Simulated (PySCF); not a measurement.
C₂H₅S, charge -1, singlet, geometry from GFN2-xTB (a state made from the parent by changing its charge) (in this run its highest filled SCF level lies above zero, so its values depend strongly on the basis, on diffuse functions most of all). Base run: SVWN5/cc-pVDZ (PySCF).

The PySCF input:
```python
from pyscf import gto, scf, dft

mol = gto.Mole()
mol.atom = '''
    C     1.591759   -0.330922   -0.078124
    C     0.130211   -0.750307   -0.189333
    S    -1.003405    0.615084    0.152066
    H     1.792443    0.041383    0.926096
    H     2.268340   -1.168066   -0.287506
    H     1.798438    0.473749   -0.783199
    H    -0.071298   -1.568351    0.519309
    H    -0.065258   -1.132690   -1.203015
'''
mol.basis = 'cc-pvdz'
mol.charge = -1
mol.spin = 0
mol.verbose = 4
mol.build()

mf = dft.RKS(mol)
mf.xc = 'lda,vwn'
mf.kernel()
```

Each row names what was changed in the base input (with any setting that the change needs).

```tsv
change	ΔE vs base (mEh)	fitting functions
base	0.000	-
auxbasis = cc-pvdz-jkfit	-0.124	367
auxbasis = def2-tzvp-ri	-15.095	340
auxbasis = cc-pvtz-ri	-14.027	434
auxbasis = default (with mf = mf.density_fit())	-0.124	367
auxbasis = def2-universal-jfit	-0.173	204
auxbasis = def2-universal-jkfit	-0.085	368
auxbasis = cc-pvtz-jkfit	-0.069	429
auxbasis = even-tempered beta=2.0	-0.147	533
auxbasis = def2-svp-ri	-649.6	228
```

A fitting set is made for a task (jfit for Coulomb, jkfit for Coulomb and exchange, ri for correlation) and for a family of orbital bases.
